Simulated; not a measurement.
Values are calculated unless marked as measured or tabulated.
The thorium ion Th2+, configuration [Rn] 5f1 6d1.

Code: a radial shooting solver on a logarithmic mesh with Libxc functionals. Model: Dirac Kohn-Sham, PBE, spin-unpolarised, spherical densities, point nucleus; open shells are shared between the two j in proportion to 2j + 1.

Energy parts (hartree):
part                       energy
total                 -26535.8474
kinetic                32188.2067
electron-nucleus      -68165.8181
Hartree                 9901.2119
exchange-correlation    -459.4479

Orbitals (lengths in bohr, moments of r in powers of bohr; r(max) is where P^2 peaks):
orbital      occ.  eigenvalue (hartree)       <r^4>    r(max)   <1/r>
1s1/2           2             -4036.023   2.195e-07  0.008434   118.3
2s1/2           2             -747.8098  0.00003014   0.05016   29.75
2p1/2           2             -720.4051  0.00001738   0.03601   29.64
2p3/2           4             -594.1729  0.00003171   0.04469   22.21
3s1/2           2             -187.5959    0.001075    0.1414   10.84
3p1/2           2             -175.1896   0.0009162    0.1311   10.74
3p3/2           4             -146.2755    0.001421    0.1484   8.775
3d3/2           4             -126.5474   0.0009057    0.1144   8.678
3d5/2           6             -120.6178    0.001028    0.1190   8.274
4s1/2           2             -47.38254     0.02212    0.3154   4.639
4p1/2           2             -41.83929     0.02270    0.3116   4.525
4p3/2           4             -34.38835     0.03397    0.3455   3.850
4d3/2           4             -25.53483     0.03627    0.3338   3.667
4d5/2           6             -24.15760     0.04062    0.3436   3.526
4f5/2           6             -12.54521     0.04573    0.2943   3.248
4f7/2           8             -12.19417     0.04835    0.2986   3.194
5s1/2           2             -10.66576      0.4179    0.6609   2.036
5p1/2           2              -8.56009      0.5113    0.6822   1.922
5p3/2           4              -6.85711      0.7737    0.7541   1.675
5d3/2           4              -3.78882       1.390    0.8225   1.448
5d5/2           6              -3.53970       1.578    0.8466   1.396
5f5/2    0.428571              -0.51077       24.82     1.162  0.8221
5f7/2    0.571429              -0.48877       28.22     1.187  0.7998
6s1/2           2              -2.04603       10.39     1.424  0.8534
6p1/2           2              -1.45215       17.03     1.563  0.7528
6p3/2           4              -1.17591       27.68     1.754  0.6545
6d3/2         0.4              -0.51707       131.7     2.358  0.4496
6d5/2         0.6              -0.49514       151.4     2.446  0.4325

The highest occupied level is 5f7/2 at -13.300 eV. For comparison, the ionisation energy in NIST's Atomic Spectra Database is 18.32 eV (semi-empirical). In exact Kohn-Sham theory the highest level is minus the ionisation energy, but local and semilocal functionals leave it too shallow, through self-interaction and a potential that decays too fast; potentials with the right tail come closer. Summed over all electrons, <r^2> = 63.01 bohr^2, which gives a Langevin (diamagnetic) susceptibility term of -49.9 x 10^-6 cm^3/mol. The density falls to 0.001 e/bohr^3 at r = 4.15 bohr.

Beside tabulated values, note that spin-unpolarised runs miss the spin-polarisation part of the exchange energy of open shells.

The run behind this took 0.25 s of wall time on one thread (processor not recorded).
